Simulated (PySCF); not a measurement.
Compound: RuCp(CO)2(CN), C8H5NO2Ru (singlet state).
Bonds: Ru1–C2, Ru1–C3, Ru1–C4, Ru1–C5, Ru1–C6, Ru1–C12, Ru1–C14, Ru1–C16, C2–C3, C2–C6, C3–C4, C4–C5, C5–C6, C12–O13, C14–O15, C16–N17. Hydrogens: H7 on C2; H8 on C3; H9 on C4; H10 on C5; H11 on C6.

Level of theory: PBE0-D3(BJ)/def2-SVP geometry optimisation, gas phase, def2 core potentials past Kr (PySCF).

(1) How far are the bound atoms from Ru1?

(2) List the angles at Ru1, the widest 15.

(3) Describe the arrangement about Ru1 in numbers.

(4) What are the other bond lengths?

(5) Give some angles away from the centre.

## Answers

(1) 8 atoms: C12 1.867 Å, C14 1.868 Å, C16 1.992 Å, C6 2.245 Å, C2 2.245 Å, C5 2.246 Å, C4 2.249 Å, C3 2.257 Å. The nearest atom not counted as bound is H8, at 2.96 Å.

(2) 
| angle | degrees | distance of the outer atoms (Å) |
| --- | --- | --- |
| C2–Ru1–C14 | 160.6 | 4.06 |
| C4–Ru1–C12 | 160.1 | 4.06 |
| C5–Ru1–C16 | 144.0 | 4.03 |
| C6–Ru1–C16 | 142.5 | 4.01 |
| C3–Ru1–C12 | 135.1 | 3.81 |
| C3–Ru1–C14 | 133.4 | 3.79 |
| C6–Ru1–C14 | 127.6 | 3.69 |
| C5–Ru1–C12 | 126.1 | 3.67 |
| C4–Ru1–C16 | 106.7 | 3.41 |
| C2–Ru1–C16 | 105.2 | 3.37 |
| C2–Ru1–C12 | 102.4 | 3.21 |
| C4–Ru1–C14 | 101.5 | 3.20 |
| C5–Ru1–C14 | 98.9 | 3.14 |
| C6–Ru1–C12 | 98.3 | 3.12 |
| C12–Ru1–C14 | 91.2 | 2.67 |

(3) Angles from 36.8° to 160.6°. Some of the bound atoms are bonded to each other. The Ru–C distances aren't all alike: 1.867 to 2.257 Å.

(4) C2–C3, C3–C4, C5–C6 1.420 Å; C2–C6, C4–C5 1.437 Å; C12–O13, C14–O15 1.142 Å; C16–N17 1.164 Å. (A selection.)

(5) Ru1–C2–C3 72.0°, C3–C2–C6 107.6°, C2–C3–C4 108.6°, Ru1–C12–O13 178.5°, Ru1–C16–N17 176.6°.

Point group: near Cs, missed by 0.09 Å at most; the miss may be what the optimiser left on a soft mode. Charge 0, singlet. Not checked by PBE0-D3(BJ)/def2-SVP frequencies.

The PBE0-D3(BJ)/def2-SVP geometry optimisation behind this (17 atoms in its input) took 9 min (wall time) on one thread of Arm Neoverse V1, with a peak memory of 1.1 GiB. The host was shared with other jobs.
